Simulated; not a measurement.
Program: an electronic-structure code. Geometries: PBE0-D4/def2-TZVP. ΔE: electronic, gas phase. CCSD(T)/CBS adds triple-zeta CCSD(T) − MP2 to the extrapolated MP2 energy (def2 sets, frozen cores). This one scheme is used for every species. One conformer a species, not always the lowest.

Consider the hydrogenolysis of the Si–C bond: `C#C[SiH2]CC` + H₂ → `CC[SiH3]` + `C#C`.

`C#C[SiH2]CC`:

```xyz
13

C     1.480    2.132    1.316
C     1.048    1.540    0.357
Si    0.363    0.622   -1.070
C    -1.006   -0.517   -0.496
C    -0.554   -1.545    0.537
H     1.866    2.658    2.159
H    -0.139    1.609   -2.061
H     1.472   -0.155   -1.685
H    -1.416   -1.014   -1.383
H    -1.813    0.104   -0.093
H     0.232   -2.192    0.138
H    -0.154   -1.058    1.430
H    -1.381   -2.186    0.850
```

H₂:

Z-matrix (Å, degrees):
```
H
H 1 0.746
```

`CC[SiH3]`:

```xyz
11

C    -0.554    0.394    1.248
C    -0.680   -0.103   -0.190
Si    0.972   -0.305   -1.056
H    -1.532    0.501    1.724
H    -0.059    1.368    1.291
H     0.035   -0.297    1.858
H    -1.292    0.586   -0.781
H    -1.199   -1.067   -0.218
H     1.825   -1.282   -0.325
H     1.697    0.996   -1.100
H     0.789   -0.790   -2.451
```

`C#C`:

Cartesian coordinates in Å:
```
C 0.406 -0.329 0.293
C -0.406 0.329 -0.293
H 1.127 -0.913 0.814
H -1.127 0.913 -0.814
```

```tsv
species	CCSD/def2-TZVPP energy (Eh)
`C#C[SiH2]CC`	-445.91350
H₂	-1.17233
`CC[SiH3]`	-369.90714
`C#C`	-77.17272
```

(1) Work out ΔE.

Largest T1 diagnostic among the species: 0.013.

Answers

(1) ΔE = (-369.90714) + (-77.17272) − (-445.91350) − (-1.17233) = 0.00597 Eh = +15.7 kJ/mol. CCSD(T)/CBS gives +22.6 kJ/mol.

In def2-TZVPP, CCSD(T) changes the Hartree–Fock value by +18.4 kJ/mol (the triples alone add +4.8 kJ/mol) and MP2 changes it by +27.2 kJ/mol. The D4 term adds +9.1 kJ/mol with B3LYP and +5.2 kJ/mol with PBE0; it sums over pairs of atoms, weighted by their polarisabilities, and B3LYP, whose exchange is more repulsive, gets the larger term.

B3LYP here is the variant with VWN-RPA as its local correlation; programs differ in this.

Wall-clock times of runs on species here (2 to 13 atoms): PBE0-D4/def2-TZVPP single point (4 runs), 0.05 to 3.1 s each on 2 to 4 threads; PBE0-D4/def2-TZVP vibrational analysis (3 runs), 0.15 s to 1.7 min each on 2 threads; PBE0-D4/def2-TZVP relaxation (4 runs), 0.15 to 23 s each on 2 to 4 threads; CCSD(T)/def2-TZVPP single point (4 runs), 0.1 s to 3.2 min each on 2 to 4 threads. The processor was Arm Neoverse V2 (where recorded). Some hosts were shared with other jobs. The program was a development build.
